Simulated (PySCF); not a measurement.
C3H5O2Si (doublet state).
Z-matrix (Å and degrees, GFN2-xTB geometry), rows numbered from 1:
```
O 
C   1  1.2047
O   2  1.3493  1  121.16
C   3  1.4241  2  116.92  1   168.58
C   4  1.5321  3  113.75  2    26.75
Si  2  1.9004  1  129.32  3  -175.30
H   4  1.0974  3  107.01  2   -95.10
H   4  1.0926  3  105.36  2   149.97
H   5  1.0900  4  110.10  3    97.09
H   5  1.0878  4  109.97  3  -145.16
H   6  1.4555  2  118.44  1   -60.09
```

As a line formula: `O=C1OCC[SiH]1` [radical].

Method: PySCF, UKS B3LYP, pcH-1 on C H O Si, non-relativistic, mean-field spin-orbit, GIAO. One conformer (not necessarily the lowest) at the GFN2-xTB geometry, without solvent, vibrations or thermal averaging. The geometry wasn't refined by DFT: couplings that depend on bond lengths, twists or pyramidal angles can differ widely from those at the functional's own minimum, by a factor of two or more for some ions and for spin on atoms past the first row. No stability test was run, so a lower SCF solution isn't excluded.

Q: Match the computed a_iso(17O) values -5.0, -2.4 MHz with the sites O1; O3.

A: 
```json
{"site": "O1", "a_iso (MHz)": "-2.4", "ρ(0) (bohr⁻³)": "+0.0039", "position": "2 bonds from Si6", "distance from Si6 (Å)": "2.82", "spin population": "+0.04", "largest |T| (MHz)": "15.5"}
{"site": "O3", "a_iso (MHz)": "-5.0", "ρ(0) (bohr⁻³)": "+0.0083", "position": "2 bonds from Si6", "distance from Si6 (Å)": "2.67", "spin population": "+0.01", "largest |T| (MHz)": "8.8"}
```

Q: The isotropic 1H couplings, averaged over equivalent nuclei, are +59.0, +23.3, +1.0 MHz. Assign them to H7/H8; H9/H10; H11.

A: 
```
  site  a_iso (MHz)  ρ(0) (bohr⁻³)          position  distance from Si6 (Å)  bound to  spin population there  largest |T| (MHz)
 H7/H8         +1.0        +0.0002  3 bonds from Si6                   3.43        C4                  +0.01                2.8
H9/H10        +23.3        +0.0052  2 bonds from Si6                   2.55        C5                  -0.01                5.8
   H11        +59.0        +0.0132   1 bond from Si6                   1.46       Si6                  +0.94                9.6
```

ρ(0) is the spin density at the nucleus and T the dipolar tensor; a_iso includes a spin–orbit part; entries for several nuclei are means. The largest Mulliken spin population is on Si6 (+0.94). The angles at Si6 add up to 328.1°, so it is pyramidal.

Nuclei that the bonding pattern makes equivalent are averaged, as if the motion that swaps them (rotation, inversion, ring flip) were fast. The 1H value of +23.3 MHz is a mean of couplings from 16.8 to 29.9 MHz in this one geometry, not an average over conformers.

The PySCF run behind this (11 atoms in its input) took 43 s of wall time on one thread of Arm Neoverse V1, with a peak memory of 0.72 GiB. The host was shared with other jobs, which can slow a run.
